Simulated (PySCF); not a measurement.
Method: PBE-D3(BJ)/def2-TZVP // PBE-D3(BJ)/def2-SVP (PySCF 2.14.0). All species are isolated molecules in the gas phase. Delta-SCF ions had no search for a lower state. Excitations are Tamm–Dancoff values on a coarser integration grid. The basis has no diffuse functions, so Rydberg states are missing or too high.

Reference species (SMILES): `N#Cc1c([SiH3])ccc2sccc12` (neutral, multiplicity 1).

The S1 excitation (TDA) comes out as 3.67 eV. The dipole moment is 4.29 D and the LUMO is -2.89 eV. The vertical ionisation energy (Delta-SCF) comes out as 8.28 eV.

Changed species: `N#Cc1c([SiH3])ccc2ccsc12`.

Problem. Give the shifts of the S1 excitation (TDA), dipole moment, LUMO and vertical ionisation energy (Delta-SCF).

Solution. the S1 excitation (TDA) decreases by 0.02 eV, to 3.65 eV; the dipole moment rises by 0.81 D, to 5.10 D; the LUMO is nearly the same; the vertical ionisation energy (Delta-SCF) hardly moves.
